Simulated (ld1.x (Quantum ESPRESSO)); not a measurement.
**LDA (PZ) RRKJ dataset for Hf, scalar-relativistic all-electron reference.**

- Element: hafnium
- Generator: ld1.x (Quantum ESPRESSO) 7.5
- Type: norm-conserving RRKJ (Kleinman–Bylander form)
- Functional: LDA (PZ)
- Relativity: scalar-relativistic
- Frozen core: [Kr] 4d10 4f14
- Valence charge: 12
- Reference configuration: 5s2 5p6 5d2 6s1.75 6p0 (charge +0.25)
- Partial waves: 5s (bound): rc 1.70 bohr; 5p (bound): rc 1.35 bohr; 5d (bound): rc 2.95 bohr
- Local potential: all-electron potential smoothed inside 2.10 bohr (lloc = -1)
- Core correction: a·sin(br)/r model core inside 1.25 bohr

Occupied shells without a wave of their own: 6s. They enter only through the test configuration that unscreens the potential, and ld1.x also counts them in the model core charge.

All-electron outer shells of the reference configuration (LDA (PZ), scalar-relativistic, ld1.x):

```tsv
shell	level (eV)	outermost node (bohr)	outermost maximum (bohr)
4d	-208.09	0.23	0.47
5s	-68.79	0.55	1.01
5p	-37.34	0.60	1.16
4f	-18.66	–	0.45
6s	-6.69	1.37	2.85
5d	-4.42	0.67	1.69
6p	-2.65	1.65	3.90
```

Does this generation succeed?

No. ld1.x (Quantum ESPRESSO) 7.5 stopped with "compute_phi: phi has nodes before r_c": the RRKJ expansion in Bessel functions gave a pseudo-wave with a node inside its radius. Before that it printed "This function has    1 nodes for 0 < r <    1.348".

The run behind this lasted 0.18 s of wall time on one thread (processor not recorded).
